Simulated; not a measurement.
Isolated molecules relaxed with PBE0-D4/def2-TZVP; ΔE leaves out vibrations. CCSD(T)/CBS is the MP2 limit (def2-TZVPP, def2-QZVPP) plus CCSD(T) − MP2 in def2-TZVPP, frozen cores. This one scheme is used for every species. Functionals use def2-TZVPP. B3LYP here is the variant with VWN-RPA as its local correlation; programs differ in this. Each species was taken in one conformer, which may not be the lowest. Close contacts that the SMILES don't draw, and that count in the energies: S···B 2.10 Å in `B[Si](C)(F)S`.

Reaction (cleavage of the B–Si bond): `B[Si](C)(F)S` + `N=CO` → `BN=CO` + `C[SiH](F)S`

`B[Si](C)(F)S`:

```xyz
11

B    -1.497    0.671   -0.764
Si   -0.267   -0.653   -0.086
C     1.584   -0.631    0.017
F    -0.764   -2.086    0.418
S    -1.149    0.912    1.292
H    -1.091    1.626   -1.356
H    -2.648    0.354   -0.835
H     1.931   -0.940    1.004
H     1.964    0.368   -0.204
H     1.999   -1.322   -0.723
H    -0.062    1.701    1.238
```

`N=CO`:

Cartesian coordinates in Å:
```
N -0.697 -0.749 0.171
C -0.041 0.305 -0.036
O 1.288 0.300 -0.173
H -1.690 -0.556 0.248
H -0.431 1.321 -0.131
H 1.572 -0.621 -0.080
```

`BN=CO`:

Cartesian coordinates in Å:
```
B 1.318 0.758 -0.290
N 0.178 0.161 0.157
C -0.850 -0.366 0.599
O -1.703 -1.124 -0.110
H 2.354 0.158 -0.232
H 1.259 1.867 -0.742
H -1.185 -0.272 1.632
H -1.371 -1.182 -1.016
```

`C[SiH](F)S`:

Cartesian coordinates in Å:
```
C 1.131 0.074 -0.252
Si -0.691 -0.235 -0.369
F -0.924 -1.811 -0.203
S -1.800 0.847 1.085
H 1.349 1.132 -0.407
H 1.513 -0.217 0.729
H 1.663 -0.507 -1.010
H -1.280 0.164 -1.668
H -0.962 0.555 2.095
```

CCSD(T)/CBS gives -121.4 kJ/mol.

Task: Another level gave -132.7 kJ/mol. Which?
A. CCSD(T)/def2-TZVPP
B. PBE0-D4/def2-TZVPP
C. PBE-D4/def2-TZVPP
D. B3LYP-D4/def2-TZVPP

Result: D. B3LYP-D4 -132.7, PBE-D4 -103.1, PBE0-D4 -109.4, CCSD(T)/def2-TZVPP -120.7 kJ/mol.

Largest T1 diagnostic among the species: 0.015.

The D4 term adds +5.6 kJ/mol with B3LYP and +2.9 kJ/mol with PBE0; it sums over pairs of atoms, weighted by their polarisabilities, and B3LYP, whose exchange is more repulsive, gets the larger term. From PBE to PBE0 (25 % exact exchange), in def2-TZVPP and without D4, ΔE moves by −5.8 kJ/mol.

CCSD(T)/CBS has its own doubt, a few kJ/mol and more with outer-core shells, so smaller differences from it don't rank the levels.

Wall times of runs on species here (6 to 11 atoms): PBE-D4/def2-TZVPP single point (4 runs), 0.9 to 3.1 s each on 2 to 4 threads; PBE0-D4/def2-TZVPP single point (4 runs), 0.85 to 3.5 s each on 2 to 4 threads; MP2/def2-QZVPP single point (3 runs), 16 to 26 s each on 2 to 4 threads; PBE0-D4/def2-TZVP relaxation (4 runs), 8 to 36 s each on 2 to 4 threads; PBE0-D4/def2-TZVP vibrational analysis (3 runs), 23 s to 2 min each on 2 threads; CCSD(T)/def2-QZVPP single point, 9.2 min on 2 threads. They ran on various Arm Neoverse processors (where recorded). Some hosts were shared, so the times are rough. The program was a development build.
